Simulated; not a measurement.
Reactions of C$_{2}$H$_{6}$BFO (`BC(F)CO`).

Computed with an electronic-structure code on PBE0-D4/def2-TZVP structures; ΔE is electronic, products minus reactants. CBS: MP2 limit from def2 TZ/QZ plus the TZ coupled-cluster correction, frozen cores. This one scheme is used for every species, atoms too. For atomizations the MP2-based limit and the directly extrapolated one differ by several kJ/mol either way, and by 10 to 25 for some Ge, Se and Sn compounds, so smaller differences from it don't rank the levels. Functionals use def2-TZVPP. Open shells (•) are unrestricted, without spin–orbit coupling. Spin–orbit coupling would lower the free atoms: a little for B, C, F, O. Each species was taken in one conformer, which may not be the lowest. Close contacts that the SMILES don't draw, and that count in the energies: O···B 1.75 Å in `BC(F)CO`; Cl···B 2.09 Å in `BC(C)(C)Cl`; B···O 1.70 Å in `OCBCF`.

```tsv
reaction	r2SCAN-D4 (kJ/mol)	ωB97M-V (kJ/mol)
`BC(F)CO` → B• + 2 C• + F• + 6 H• + O•	4154	4156
`BC(F)CO` + H₂ → `BCCO` + H–F	-84	-86
`BC(F)CO` → `CCOBF`	-377	-371
`BC(F)CO` + NH₃ → `NC(F)CO` + BH₃	32	32
`BC(F)CO` + `CC(C)(C)Cl` → `BC(C)(C)Cl` + `CC(F)CO`	-31	-22
`BC(F)CO` → `OCBCF`	-15	-11
`BC(F)CO` + HCl → `BC(F)CCl` + H₂O	-5	-3
`BC(F)CO` + `C=N` → `BC(F)CN=C` + H₂O	-16	-12
`BC(F)CO` → `BOC(C)F`	-187	-183
`BC(F)CO` → `OCCBF`	-229	-226
```

Q: Give the CCSD(T)/CBS values in the same order. (Best estimate.)

A: Computed: 4127, -102, -380, 29, -24, -12, -14, -24, -188, -234 kJ/mol.

Largest T1 diagnostic: 0.014, for B•.

Wall-clock times of runs on species here (2 to 14 atoms): PBE0-D4/def2-TZVPP single point (19 runs), 0.05 to 3.6 s each; B97M-V/def2-TZVPP single point (15 runs), 0.15 to 12 s each; PBE0-D4/def2-TZVP relaxation (19 runs), 0.15 to 61 s each; CCSD(T)/def2-TZVPP single point (19 runs), 0.1 s to 6.4 min each. They ran on 2 to 4 threads of various AMD EPYC, Arm Neoverse and Intel Xeon processors (where recorded). Some hosts were shared, and the program was a development build.
